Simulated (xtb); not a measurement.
xtb input (GFN-FF):

```bash
xtb mol.xyz --gfnff --opt tight --chrg 1 --uhf 0
```
mol.xyz:
```
2

Hg    -0.00000000    -0.00000000    -0.73352435
Br     0.00000000     0.00000000     1.67662709
```

Output:

```
           -------------------------------------------------
          |                Calculation Setup                |
           -------------------------------------------------

          ==================== Thresholds ====================
          CN  :   150.00000
          rep :   500.00000
          disp:  2500.00000
          HB1 :   250.00000
          HB2 :   450.00000

          Pauling EN used:
          Z :35  EN :  2.96
          Z :80  EN :  2.00
          electric field strengths (au): 0.000

           -------------------------------------------------
          |           Force Field Initialization            |
           -------------------------------------------------

          distances ...
          ----------------------------------------
          generating topology and atomic info file ...
          pair mat ...
          computing topology distances matrix with Floyd-Warshall algo ...
          making topology EEQ charges ...
          #fragments for EEQ constrain: 1
          ----------------------------------------
          generating topology and atomic info file ...
          pair mat ...
          computing topology distances matrix with Floyd-Warshall algo ...
          making topology EEQ charges ...
          #fragments for EEQ constrain: 1
          rings ...
          # BATM   0
          # H in HB   0

  atom   neighbors  erfCN metchar sp-hybrid imet pi  qest     coordinates
    1  Hg      1    0.98   0.00         2    2    0   0.447   -0.000000   -0.000000   -1.386160
    2  Br      1    0.98   0.00         0    0    0   0.553    0.000000    0.000000    3.168366

          #atoms :   2
          #bonds :   1
          #angl  :   0
          #tors  :   0
          #nmol  :   1
          #optfrag :   1
           -------------------------------------------------
          |                   G F N - F F                   |
          |          A general generic force-field          |
          |                  Version 1.0.3                  |
           -------------------------------------------------
          Number of HB bonds (bound hydrogen)     0
          Number of HB bonds (unbound hydrogen)   0
          Number of XB bonds                      0

 E+G (total)                   0 d,  0 h,  0 min,  0.000 sec
 distance/D3 list               ...        0 min,  0.000 sec (  1.042%)
 non bonded repulsion           ...        0 min,  0.000 sec ( 11.451%)
 dCN                            ...        0 min,  0.000 sec (  1.392%)
[...]

........................................................................
.............................. CYCLE    5 ..............................
........................................................................
     iter. time                 ...        0 min,  0.000 sec
 * total energy  :     1.3682410 Eh     change       -0.4782910E-05 Eh
   gradient norm :     0.0000184 Eh/α   predicted    -0.3280428E-05 ( -31.41%)
   displ. norm   :     0.0002750 α      lambda       -0.4554132E-08
   maximum displ.:     0.0002750 α      in ANC's #1, #1, #1, ...

........................................................................
.............................. CYCLE    6 ..............................
........................................................................
     iter. time                 ...        0 min,  0.000 sec
 * total energy  :     1.3682410 Eh     change       -0.2566746E-08 Eh
   gradient norm :     0.0000003 Eh/α   predicted    -0.1686994E-08 ( -34.27%)
   displ. norm   :     0.0000040 α      lambda       -0.1605404E-08
   maximum displ.:     0.0000040 α      in ANC's #1, #1, #1, ...

   *** GEOMETRY OPTIMIZATION CONVERGED AFTER 6 ITERATIONS ***

------------------------------------------------------------------------
 total energy gain   :        -0.0033523 Eh       -2.1036 kcal/mol
 total RMSD          :         0.1992058 a0        0.1054 Å
 total power (kW/mol):        -1.4669264 (step)-2494.2368 (real)
------------------------------------------------------------------------

 ANCopt (total)                0 d,  0 h,  0 min,  0.004 sec
 optimizer setup                ...        0 min,  0.000 sec (  4.156%)
 model hessian                  ...        0 min,  0.000 sec (  1.146%)
 ANC generation                 ...        0 min,  0.000 sec (  9.904%)
 coordinate transformation      ...        0 min,  0.000 sec (  1.466%)
 single point calculation       ...        0 min,  0.000 sec (  6.875%)
 optimization log               ...        0 min,  0.000 sec (  5.644%)
 hessian update                 ...        0 min,  0.000 sec (  0.904%)
 rational function              ...        0 min,  0.000 sec (  6.049%)

================
 final structure:
================
2
 xtb: 6.7.1
Hg           0.00000000000000        0.00000000000000       -0.83893952507781
Br           0.00000000000000       -0.00000000000000        1.78204226507781
Note: The following floating-point exceptions are signalling: IEEE_UNDERFLOW_FLAG IEEE_DENORMAL
normal termination of xtb

 Bond Distances (Angstroems)
 ---------------------------
Hg1-Br2=2.6210       Br2-Hg1=2.6210
 Hg Br Rav=2.6210 sigma=0.0000  Rmin=2.6210  Rmax=2.6210     1

 selected bond angles (degree)
 --------------------

 selected dihedral angles (degree)
 ---------------------------------

           -------------------------------------------------
          |                Final Singlepoint                |
           -------------------------------------------------
         :::::::::::::::::::::::::::::::::::::::::::::::::::::
         ::                     SUMMARY                     ::
         :::::::::::::::::::::::::::::::::::::::::::::::::::::
         :: total energy               1.368240962896 Eh    ::
         :: gradient norm              0.000000261690 Eh/a0 ::
         ::.................................................::
         :: bond energy               -0.022237073360 Eh    ::
         :: angle energy               0.000000000000 Eh    ::
         :: torsion energy             0.000000000000 Eh    ::
         :: repulsion energy           0.001177727603 Eh    ::
         :: electrostat energy         1.389892643347 Eh    ::
         :: dispersion energy         -0.000592334694 Eh    ::
         :: HB energy                  0.000000000000 Eh    ::
         :: XB energy                  0.000000000000 Eh    ::
         :: bonded atm energy          0.000000000000 Eh    ::
         :: external energy            0.000000000000 Eh    ::
         :: add. restraining           0.000000000000 Eh    ::
         :: total charge               1.000000000000 e     ::
         :::::::::::::::::::::::::::::::::::::::::::::::::::::

           -------------------------------------------------
          |                Property Printout                |
           -------------------------------------------------

molecular dipole:
                 x           y           z       tot (Debye)
 q only:        0.000      -0.000       1.166       2.963
           -------------------------------------------------
          |                Geometry Summary                 |
           -------------------------------------------------

      molecular mass/u    :      280.5026948
   center of mass at/Å    :        0.0000000      -0.0000000      -0.0923311
  moments of inertia/u·Å² :       -0.3444236E-47   0.3925420E+03   0.3925420E+03
rotational constants/cm⁻¹ :       -0.4894448E+49   0.4294479E-01   0.4294479E-01

optimized geometry written to: xtbopt.xyz

           -------------------------------------------------
          | TOTAL ENERGY                1.368240962896 Eh   |
          | GRADIENT NORM               0.000000261690 Eh/α |
           -------------------------------------------------
########################################################################
[WARNING] Runtime exception occurred
-1- gfnff_setup: Could not read topology file.
########################################################################

------------------------------------------------------------------------
------------------------------------------------------------------------
 total:
 SCF:
 ANC optimizer:
```
